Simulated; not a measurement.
At83+, configuration [He]. All-electron calculation, non-relativistic Kohn-Sham, LB94 model potential, spin-polarised, spherical densities, point nucleus; relativity is left out, which matters for an element this heavy. Program: a radial shooting solver on a logarithmic mesh with Libxc functionals.

Normalised radial functions P(r) = r R(r), r in bohr:

r              1s       2s
0.0005925  0.8793   0.3091
0.0007179  1.0541   0.3705
0.0008699  1.2609   0.4430
0.001046   1.4931   0.5245
0.001267   1.7754   0.6234
0.001535   2.1028   0.7378
0.00186    2.4785   0.8687
0.002254   2.9043   1.0163
0.002709   3.3586   1.1726
0.003283   3.8761   1.3485
0.003977   4.4274   1.5322
0.004819   4.9945   1.7145
0.005839   5.5497   1.8814
0.007075   6.0549   2.0128
0.008505   6.4472   2.0806
0.01031    6.7062   2.0581
0.01249    6.7546   1.9021
0.01513    6.5431   1.5734
0.01833    6.0460   1.0402
0.02204    5.3130   0.3270
0.0267     4.3400  -0.6047
0.03235    3.2620  -1.6528
0.0392     2.2166  -2.6833
0.0475     1.3330  -3.5161
0.05709    0.7128  -3.9573
0.06917    0.3115  -3.9253
0.08382    0.1097  -3.3948
0.1016     0.0298  -2.5256
0.1231     0.0059  -1.5814
0.1479     0.0009  -0.8358
0.1792     0.0001  -0.3401
0.2172     0.0000  -0.1041

1s: eigenvalue -96662 eV, 0 radial nodes, <r> = 0.0177 bohr, 90 % of the charge inside 0.0315 bohr. 2s (empty): eigenvalue -24004 eV, 1 radial node at r = 0.0237 bohr, <r> = 0.0713 bohr, 90 % of the charge inside 0.108 bohr.

The run behind this took 0.07 s of wall time on one thread (processor not recorded).
